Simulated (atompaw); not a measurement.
## Pseudopotential generation for Cm (Z = 96): PAW (atompaw), LDA (PW92), scalar-relativistic.

atompaw 4.2.0.5 was run on this input:

```
Cm 96
LDA-PW scalarrelativistic loggrid 2001 logderivrange -6 5 276
7 7 6 5 0 0
7 0 1
7 1 0
6 2 2
5 3 7
0 0 0
c
c
c
c
c
v
v
c
c
c
c
v
v
c
c
c
v
c
v
3
3.00 2.55 2.80 1.85
n
n
y
0.55
n
y
3.05
n
custom polynom2 7 10 vanderbiltortho besselshape
bessel
2.10
3.00
1.80
3.00
3.00
3.00
0.35
0.35
PWSCFOUT
UPFDX 0.0125d0 UPFXMIN -7.d0 UPFZMESH 96.d0
END
```

Command:

```bash
atompaw < Cm.input > Cm.log
```

Resulting log (summary file):

```
[... start of the log left out ...]
         rc =    3.0197452301138257
        irc =         1530
   rc_shape =    2.5553669194343436
    rc_vloc =    2.8167928564597280
    rc_core =    1.8555013219143190
   Vloc: truncated form - Vps(r)=A.sin(qr)/r for r<rc
   Projector type: improved polynomial pseudization + Vanderbilt ortho.
   Bessel compensation charge shape zeroed at   2.5554E+00

 Number of basis functions     8
 No.   n  nodes  l      Energy         Cp coeff         Occ
  1    6    5    0   -0.4079492E+01 -0.3786025E+00  0.2000000E+01
  2    7    6    0   -0.3283366E+00  0.5323877E+01  0.1000000E+01
  3    6    4    1   -0.1865868E+01 -0.5152676E+00  0.6000000E+01
  4    7    5    1   -0.8339777E-01  0.3312465E+02  0.0000000E+00
  5    6    3    2   -0.1328544E+00 -0.1882899E+03  0.2000000E+01
  6  999    4    2    0.5500000E+00 -0.3527308E+01  0.0000000E+00
  7    5    1    3   -0.4544914E+00 -0.2094255E-02  0.7000000E+01
  8  999    2    3    0.3050000E+01 -0.3889833E-03  0.0000000E+00

 Eigenvalues of overlap operator (in the basis of projectors):
    1       -1.24086178E+00
    2       -4.00007331E-08
    3        1.26142326E-01
    4        2.49944998E-01
    5        4.04066186E-01
    6        2.00444692E+01
    7        6.15034967E+02
    8        1.80616175E+03

The overlap operator has at least one negative eigenvalue!
It might be not positive definite...
Program is stopping.
This probably means that your projectors are too similar
or that your PAW basis is incomplete.
Advice: try to change your input parameters (f.i. : reference energies).
```

The run stopped because the overlap operator built from these waves and projectors is not positive definite.

The run took about 11 s on one core of a shared server CPU.
